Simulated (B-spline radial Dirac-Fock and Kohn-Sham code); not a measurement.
**Auger decay of the 4p3/2 hole in Ac³⁺**

System: Ac³⁺ in the configuration [Xe] 4f14 5d10 6s2 6p6, inside a Watson sphere of charge -3 and radius 2.4 Å (a model of the Madelung potential; inside it an electron's potential energy is raised by 18.0 eV).

Calculated with a B-spline atomic structure program, using independent-particle rates on relativistic LDA orbitals of the hole state (multipoles up to L = 3, Coulomb Auger matrix elements, transition energies from Dirac-Fock). Kinetic energies are configuration averages from the vacuum level; the two-hole energies are estimated from single-hole states.

```csv
transition,kinetic energy (eV),width (meV),share (%)
N3-N5O2,27.73,1210,13.0
N3-N4O3,36.55,499,5.4
N3-N5O3,72.17,1360,14.6
N3-N4O4,130.7,167,1.8
N3-N4O5,136.8,263,2.8
N3-N5O4,165.6,1150,12.3
N3-N5O5,172.6,1380,14.8
N3-N4P3,210.0,68.8,0.7
N3-N5P1,216.6,211,2.3
N3-N5P2,237.0,191,2.1
N3-N5P3,245.5,207,2.2
N3-N6N7,253.1,57.4,0.6
N3-N6O1,295.3,79.4,0.9
N3-N7O1,303.9,183,2.0
N3-N7O2,365.1,152,1.6
N3-N6O3,400.8,501,5.4
N3-N7O3,409.5,610,6.6
N3-N6O5,501.1,79.0,0.8
N3-N7O5,509.8,103,1.1
N3-O3O3,545.2,64.6,0.7
N3-N6P3,574.2,58.0,0.6
N3-N7P3,582.8,71.3,0.8
N3-O3O4,637.9,74.4,0.8
N3-O3O5,645.5,100,1.1
```

Coster-Kronig rates are the weakest part of this model and often come out 1.5 to 2.5 times too large. The listed channels hold 95 % of the non-radiative rate. Summed by principal shells, of 9.30 eV in all: NNO 83.9 %, NNP 10.1 %, NOO 4.0 %, NNN 1.1 %, NOP 0.8 %.
